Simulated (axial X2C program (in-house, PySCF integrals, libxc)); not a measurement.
# Worked dissociation energy of RgF: PBE0, without spin–orbit coupling

Calculated with an in-house relativistic program for diatomic molecules. Spin-free means the one-electron spin-free X2C Hamiltonian. Basis: Rg dyall-cv3z [14s16p12d8f4g], F dyall-av3z [7s6p3d2f] (cores contracted in-house); Gaussian nuclei, density fitting, unrestricted open shells. Masses: Rg 282 u (mass number), F 18.998 u.

Molecular state: M_S = 0, Λ = 0 (closed shell).

```
E(Rg) (2M_S = 1, M_L = 0) : -45891.242877 hartree
E(F) (2M_S = 1, M_L = 0)  : -99.770025 hartree
E(RgF) at Re              : -45991.098183 hartree
ωe                        : 725.7 cm⁻¹
ωexe                      : 3.33 cm⁻¹
```

Question: Work out De and D0.

Answer: De = -45891.242877 + (-99.770025) − (-45991.098183) = 0.08528 hartree = 2.321 eV. The zero-point energy is ωe/2 − ωexe/4 = 362 cm⁻¹ = 0.045 eV, so D0 = 2.276 eV.

One determinant describes the state; a PBE0 search over occupations chose it and may have missed a lower one. The closed shell is kept restricted, so the energy runs too high when the bond is stretched far. De is counted from the lowest determinant-based energies of the atoms at the same level, without counterpoise correction. Spin–orbit coupling changes these values markedly for this molecule (Re by over 0.02 Å or De by over 0.25 eV), so the spin-free numbers are a model.

Each atomic determinant is the lowest at this level and need not be a pure term. Totals compare only within one Hamiltonian and basis.

A run of the calculation behind this (2 atoms in its input) took 8.2 s (wall time) on one thread of Intel Xeon at 2.3 GHz. The host was shared, so the time is rough.
